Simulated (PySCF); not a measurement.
Molfile (atoms numbered from 1):
```
C3H14AlNOSi
     RDKit          3D

 21 20  0  0  0  0  0  0  0  0999 V2000
   -1.1080    1.2910   -0.3362 C   0  0  0  0  0  0  0  0  0  0  0  0
   -1.0059   -0.1570   -0.1208 N   0  0  0  0  0  0  0  0  0  0  0  0
   -0.8330   -0.4527    1.3071 C   0  0  0  0  0  0  0  0  0  0  0  0
   -2.1790   -0.8507   -0.6598 C   0  0  0  0  0  0  0  0  0  0  0  0
    0.6637   -0.8386   -1.1163 Al  0  0  0  0  0  4  0  0  0  0  0  0
    1.8509    0.1346   -0.2881 O   0  0  0  0  0  0  0  0  0  0  0  0
    3.3112    0.7042    0.1746 Si  0  0  0  0  0  4  0  0  0  0  0  0
   -1.2095    1.4931   -1.4113 H   0  0  0  0  0  0  0  0  0  0  0  0
   -0.1871    1.7702    0.0210 H   0  0  0  0  0  0  0  0  0  0  0  0
   -1.9793    1.7074    0.1988 H   0  0  0  0  0  0  0  0  0  0  0  0
    0.0920    0.0219    1.6602 H   0  0  0  0  0  0  0  0  0  0  0  0
   -0.7420   -1.5386    1.4452 H   0  0  0  0  0  0  0  0  0  0  0  0
   -1.6919   -0.0792    1.8916 H   0  0  0  0  0  0  0  0  0  0  0  0
   -2.2649   -0.6415   -1.7352 H   0  0  0  0  0  0  0  0  0  0  0  0
   -2.0576   -1.9343   -0.5227 H   0  0  0  0  0  0  0  0  0  0  0  0
   -3.1016   -0.5211   -0.1509 H   0  0  0  0  0  0  0  0  0  0  0  0
    0.6341   -2.3917   -0.7213 H   0  0  0  0  0  0  0  0  0  0  0  0
    0.3244   -0.3948   -2.6181 H   0  0  0  0  0  0  0  0  0  0  0  0
    3.4822    2.1363   -0.2342 H   0  0  0  0  0  0  0  0  0  0  0  0
    3.4475    0.6482    1.6673 H   0  0  0  0  0  0  0  0  0  0  0  0
    4.4417   -0.0802   -0.4183 H   0  0  0  0  0  0  0  0  0  0  0  0
  1  2  1  0
  2  3  1  0
  2  4  1  0
  2  5  1  0
  5  6  1  0
  6  7  1  0
  1  8  1  0
  1  9  1  0
  1 10  1  0
  3 11  1  0
  3 12  1  0
  3 13  1  0
  4 14  1  0
  4 15  1  0
  4 16  1  0
  5 17  1  0
  5 18  1  0
  7 19  1  0
  7 20  1  0
  7 21  1  0
M  CHG  2   2   1   5  -1
M  END
```

Geometry: PBE0-D3(BJ)/def2-SVP; GIAO absolute shieldings from PySCF, gas phase, non-relativistic, averaged over equivalent atoms.

At KT2/pcSseg-1 (203 basis functions, 40 s wall time on 1 thread of an Arm Neoverse V2, shared host):
```csv
atoms,σ (ppm)
C1/C3/C4,136.5
N2,213.0
Al5,440.1
O6,301.4
Si7,407.5
H19/H20/H21,25.87
H17/H18,27.12
H8/H9/H10/H11/H12/H13/H14/H15/H16,28.76
```

Question: Predict the values at PBE0/pcSseg-1 on the same geometry.

Answer: 
```json
{"atoms": "C1/C3/C4", "σ at PBE0/pcSseg-1": "138.5", "change": "+2.0"}
{"atoms": "N2", "σ at PBE0/pcSseg-1": "221.9", "change": "+8.9"}
{"atoms": "Al5", "σ at PBE0/pcSseg-1": "440.2", "change": "+0.1"}
{"atoms": "O6", "σ at PBE0/pcSseg-1": "312.3", "change": "+10.9"}
{"atoms": "Si7", "σ at PBE0/pcSseg-1": "400.4", "change": "-7.1"}
{"atoms": "H19/H20/H21", "σ at PBE0/pcSseg-1": "26.16", "change": "+0.29"}
{"atoms": "H17/H18", "σ at PBE0/pcSseg-1": "27.42", "change": "+0.30"}
{"atoms": "H8/H9/H10/H11/H12/H13/H14/H15/H16", "σ at PBE0/pcSseg-1": "28.88", "change": "+0.12"}
```

The largest change is at O6 (oxygen bonded to Al, Si). Cost: 203 basis functions, 30 s wall time on 1 thread of an Arm Neoverse V2, shared host.
